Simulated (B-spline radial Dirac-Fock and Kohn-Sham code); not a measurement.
# Energy-loss ionisation edge M2 of Cm

System: the Cm atom, configuration [Rn] 5f7 6d1 7s2. These are calculated numbers from a radial finite-basis atomic code; the model is the first Born approximation with generalised oscillator strengths from a Dirac-Hartree-Slater potential (longitudinal and transverse terms; continuum final states only, so no white lines or fine structure). The edge is taken at 5937.0 eV (tabulated value).

Input file task.json (cfg lists n, l and occupation; rrms is the nuclear radius in fm):

```json
{"items": [{
  "Z": 96,
  "q": 0,
  "cfg": [[1, 0, 2], [2, 0, 2], [2, 1, 6], [3, 0, 2], [3, 1, 6], [3, 2, 10], [4, 0, 2], [4, 1, 6], [4, 2, 10], [4, 3, 14], [5, 0, 2], [5, 1, 6], [5, 2, 10], [5, 3, 7], [6, 0, 2], [6, 1, 6], [6, 2, 1], [7, 0, 2]],
  "A": 247,
  "rrms": 5.8153,
  "do": "eels",
  "beams": [[60, 5], [60, 20], [60, 50], [60, 100], [80, 5], [80, 10], [100, 5], [100, 20], [100, 50], [120, 100], [300, 5], [300, 10], [300, 20], [300, 100]],
  "edges": {"M2": 5937.0}
}]}
```

Run with: `python xray2_run.py task.json out`

Generalised oscillator strength df/dE of the whole subshell in 10⁻³ per eV, against momentum transfer:

```csv
q (1/a₀),10 eV above,100 eV above,125 eV above,300 eV above
0.0400,0.146,0.142,0.142,0.138
0.0695,0.146,0.142,0.142,0.138
0.121,0.146,0.142,0.142,0.138
0.210,0.146,0.142,0.142,0.138
0.365,0.146,0.142,0.142,0.138
0.634,0.146,0.142,0.142,0.139
1.10,0.146,0.143,0.143,0.139
1.91,0.146,0.146,0.145,0.141
3.33,0.147,0.153,0.152,0.147
5.78,0.148,0.171,0.170,0.162
10.0,0.145,0.199,0.198,0.190
17.5,0.111,0.162,0.162,0.163
30.3,0.0259,0.0349,0.0351,0.0365
```

As q goes to zero the values tend to the optical oscillator strength. At 300 eV above the edge the largest value on this grid is at q = 10.0 per a₀; a free electron at rest would take up the loss of 6237 eV at q = 21.4 per a₀, where the Bethe ridge forms once the loss is well above the edge energy.
